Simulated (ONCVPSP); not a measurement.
## Building the ONCV potential for potassium (LDA (Perdew-Wang 92), scalar-relativistic).

The input file (ONCVPSP 4.0.1):

```
# ATOM AND REFERENCE CONFIGURATION
# atsym  z   nc   nv     iexc    psfile
  K 19.00    5    2  -001012      upf
#
#   n    l    f
    1    0    2.00
    2    0    2.00
    2    1    6.00
    3    0    2.00
    3    1    6.00
    4    0    0.50
    4    1    0.50
#
# PSEUDOPOTENTIAL AND OPTIMIZATION
# lmax
    2
#
#   l,   rc,      ep,       ncon, nbas, qcut
    0    3.00    0.00    4    7    1.90
    1    4.00    0.00    3    6    2.40
    2    4.05    0.03    5    9    2.20
#
# LOCAL POTENTIAL
# lloc, lpopt,  rc(5),   dvloc0
    4    5    2.50    2.00
#
# VANDERBILT-KLEINMAN-BYLANDER PROJECTORs
# l, nproj, debl
    0    1    1.80
    1    2    3.30
    2    2    1.50
#
# MODEL CORE CHARGE
# icmod, fcfact, rcfact
    1    0.25    0.00
#
# LOG DERIVATIVE ANALYSIS
# epsh1, epsh2, depsh
   -2.00    5.00    0.02
#
# OUTPUT GRID
# rlmax, drl
    6.00    0.01
#
# TEST CONFIGURATIONS
# ncnf
    3
# nvcnf
#   n    l    f
    2
    4    0    1.00
    4    1    0.00
#
    2
    4    0    0.50
    4    1    0.00
#
    2
    4    0    0.00
    4    1    1.00
#
```

Command:

```bash
oncvpsp.x < K.dat > K.out
```

Resulting log (shortened: citation, most of the input echo, consistency checks and plot data are left out):

```
ONCVPSP  (Optimized Norm-Conservinng Vanderbilt PSeudopotential)
scalar-relativistic version 4.0.1

#   n    l    f        energy (Ha)
    1    0    2.00    -1.2907471E+02
    2    0    2.00    -1.2973494E+01
    2    1    6.00    -1.0319003E+01
    3    0    2.00    -1.3211800E+00
    3    1    6.00    -7.2016179E-01
    4    0    0.50    -1.0236885E-01
    4    1    0.50    -4.2612605E-02

Reference configufation results
  iterations    25
  all-electron total energy (Ha)   -6.00529211D+02

Begin loop to  construct optimized pseudo wave functions
and semi-local pseudopoentials for all angular momenta

Calculating optimized projector #   1

 for l=   0

    Fraction of norm inside rc  0.144863
    Optimizing pswf for qcut=   1.91 a_B^-1,  ecut=   1.82 Ha
    Residual kinetic energy error=  2.13D-04 Ha

    Energy error per electron        Cutoff
         Ha          eV             Ha
         0.01000     0.27211        0.53
         0.00100     0.02721        1.35
         0.00010     0.00272        3.99
         0.00001     0.00027       12.90

   Wellstate for l =  1  n =  9
     eigenvalue =   3.2574
     asymptotic potential =   3.7574
     half-point radius =  7.1865

Calculating optimized projector #   1

 for l=   1

    Fraction of norm inside rc  0.120930
    Optimizing pswf for qcut=   2.40 a_B^-1,  ecut=   2.89 Ha
    Residual kinetic energy error=  2.94D-07 Ha

    Energy error per electron        Cutoff
         Ha          eV             Ha
         0.01000     0.27211        0.16
         0.00100     0.02721        0.37
         0.00010     0.00272        1.18
         0.00001     0.00027        1.72

Calculating optimized projector #   2

 for l=   1

    Fraction of norm inside rc  0.170991
    Optimizing pswf for qcut=   2.40 a_B^-1,  ecut=   2.89 Ha
    Residual kinetic energy error=  1.57D-01 Ha

    Energy error per electron        Cutoff
         Ha          eV             Ha
         0.01000     0.27211        9.58
         0.00100     0.02721       19.13
         0.00010     0.00272       42.49
         0.00001     0.00027       96.29

   Wellstate for l =  2  n =  3
     eigenvalue =   0.0300
     asymptotic potential =   0.5300
     half-point radius =  7.2782

   Wellstate for l =  2  n =  7
     eigenvalue =   1.5300
     asymptotic potential =   2.0300
     half-point radius =  7.9746

Calculating optimized projector #   1

 for l=   2

    Fraction of norm inside rc  0.742391
    Optimizing pswf for qcut=   2.20 a_B^-1,  ecut=   2.42 Ha
    Residual kinetic energy error=  3.31D-02 Ha

    Energy error per electron        Cutoff
         Ha          eV             Ha
         0.01000     0.27211        4.87
         0.00100     0.02721       15.84
         0.00010     0.00272       18.60
         0.00001     0.00027       20.61

Calculating optimized projector #   2

 for l=   2

    Fraction of norm inside rc  0.222947
    Optimizing pswf for qcut=   2.20 a_B^-1,  ecut=   2.42 Ha
    Residual kinetic energy error=  5.60D-01 Ha

    Energy error per electron        Cutoff
         Ha          eV             Ha
         0.01000     0.27211       21.36
         0.00100     0.02721       23.84
         0.00010     0.00272       27.96
         0.00001     0.00027       33.40

Construct Vanderbilt / Kleinmman-Bylander projectors

B matrix Hermiticity error, ll=   1
   1   2    1.5830E-05

  Orthonormal projector coefficients  2.8434E+00  1.7283E-01

B matrix Hermiticity error, ll=   2
   1   2   -1.4776E-05

  Orthonormal projector coefficients -1.0397E+01 -1.0739E+00

Model core correction analysis
  based on d2Exc/dn_idn_j

d2excae - all-electron derivatives

   -1.381304D-02   -4.941209D-03
   -4.956516D-03   -1.874154D-03

d2excps - pseudofunction derivatives with no core correction

   -2.815185D-02   -9.065205D-03
   -9.147286D-03   -3.128357D-03

rms 2nd derivative error    7.774062E-03

Polynomial model core charge

d2excps - pseudofunction derivatives with core correction

   -1.506396D-02   -5.401909D-03
   -5.417840D-03   -2.025624D-03

rms 2nd derivative error    7.093662E-04

Pseudoatom total energy   -0.132559

Diagnostic tests using Vanderbilt-Kleinman-Bylander pseudopotentials
  1 or more projectors used as specified by nproj input data

   l    rcore       rmatch      e in        delta e   norm test  slope test

   0   3.0094343   3.1008072  -0.1023689   0.0000000   1.0000010   0.9999997

   1   4.0104023   4.1321668  -0.0426126  -0.0000008   0.9999614   1.0000199
run_diag: lschvkbbe ERROR   2   4   1  60  3.25738740E+00  3.47278202E+00
   1   4.0104023   4.1321668   3.2573874   0.2153946   0.0003676   0.0000453

   2   4.0586715   4.1819016   0.0300000   0.0000000   0.9999663   0.9999663
run_diag: lschvkbbe ERROR   2   5   2  60  1.53000000E+00  1.73300000E+00
   2   4.0586715   4.1819016   1.5300000   0.2030000   0.2810609   0.0844871

 Testing for bound ghosts
   n   l    E NL Schr. Eq   E Basis Diag.   E Cutoff

   1   0       -0.102369       -0.093281     13.66

   2   1       -0.042613       -0.035805      9.43

       2                       -2.757387     26.88  WARNING - GHOST(-)
   3   2       -0.007480        0.002644     26.88

 Testing for highly-localized positive-energy ghosts
       l    <radius>/rc     E Basis Diag.   E Cutoff

       1        0.838274        2.764734      9.43  WARNING - GHOST(+)

Test configuration 0

   n   l     f        eae           eps        diff
   1   0  2.0000 -129.07471277
   2   0  2.0000  -12.97349383
   2   1  6.0000  -10.31900275
   3   0  2.0000   -1.32117999
   3   1  6.0000   -0.72016179
   4   0  0.5000   -0.10236885   -0.10236883    2.56D-08
   4   1  0.5000   -0.04261261   -0.04261344   -8.35D-07

    Total energies and differences
      AE_ref= -6.00529211D+02  AE_tst= -6.00529211D+02  dif=  0.00D+00
      PS_ref= -1.32558932D-01  PS_tst= -1.32558932D-01  dif=  0.00D+00
      PSP excitation error=  0.00D+00

Test configuration 1

   n   l     f        eae           eps        diff
   1   0  2.0000 -129.04637694
   2   0  2.0000  -12.94506601
   2   1  6.0000  -10.29061733
   3   0  2.0000   -1.29290702
   3   1  6.0000   -0.69231739
   4   0  1.0000   -0.08921936   -0.08918310    3.63D-05

    Total energies and differences
      AE_ref= -6.00529211D+02  AE_tst= -6.00558670D+02  dif= -2.95D-02
      PS_ref= -1.32558932D-01  PS_tst= -1.61996146D-01  dif= -2.94D-02
      PSP excitation error= -2.15D-05

Test configuration 2

   n   l     f        eae           eps        diff
   1   0  2.0000 -129.15289066
   2   0  2.0000  -13.05145916
   2   1  6.0000  -10.39700215
   3   0  2.0000   -1.39867694
   3   1  6.0000   -0.79751199
   4   0  0.5000   -0.16267638   -0.16265557    2.08D-05

    Total energies and differences
      AE_ref= -6.00529211D+02  AE_tst= -6.00495887D+02  dif=  3.33D-02
      PS_ref= -1.32558932D-01  PS_tst= -9.92356942D-02  dif=  3.33D-02
      PSP excitation error=  5.56D-07

Test configuration 3

   n   l     f        eae           eps        diff
   1   0  2.0000 -129.10174398
   2   0  2.0000  -13.00064231
   2   1  6.0000  -10.34610204
   3   0  2.0000   -1.34818314
   3   1  6.0000   -0.74668297
   4   1  1.0000   -0.05181493   -0.05184853   -3.36D-05

    Total energies and differences
      AE_ref= -6.00529211D+02  AE_tst= -6.00498833D+02  dif=  3.04D-02
      PS_ref= -1.32558932D-01  PS_tst= -1.02145928D-01  dif=  3.04D-02
      PSP excitation error= -3.48D-05
```

Note: ghosts flagged at negative energy: d at -75.0 eV; GHOST(+) flagged for p at 75.2 eV. A true bound ghost makes a file unfit for plane-wave use.

The run took about 3.7 s on one core of a shared server CPU.
